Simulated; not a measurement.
Reaction (isomerisation): `COC1[SiH2][SiH2]1` → `C=C[SiH2]O[SiH3]`

Computed with an electronic-structure code on PBE0-D4/def2-TZVP structures; ΔE is electronic, products minus reactants. CCSD(T)/CBS is the MP2 limit (def2-TZVPP, def2-QZVPP) plus CCSD(T) − MP2 in def2-TZVPP, frozen cores. Each species was taken in one conformer, which may not be the lowest.

```tsv
species	HF/def2-TZVPP energy (Eh)
`COC1[SiH2][SiH2]1`	-733.11649
`C=C[SiH2]O[SiH3]`	-733.28592
```

Q: Work out ΔE.

A: ΔE = (-733.28592) − (-733.11649) = -0.16943 Eh = -4.61 eV. CCSD(T)/CBS gives -3.97 eV.

Largest T1 diagnostic among the species: 0.013.

From r2SCAN to r2SCAN0 (25 % exact exchange), in def2-TZVPP and without D4, ΔE moves by −0.09 eV. In def2-TZVPP, CCSD(T) changes the Hartree–Fock value by +0.67 eV (the triples alone add +0.10 eV) and MP2 changes it by +0.58 eV.

Wall-clock times of runs on species here: CCSD(T)/def2-TZVPP single point (2 runs), 3.6 to 4.2 min each. They ran on 4 threads of Intel Xeon 6975P-C (where recorded). Some shared hosts; development build.
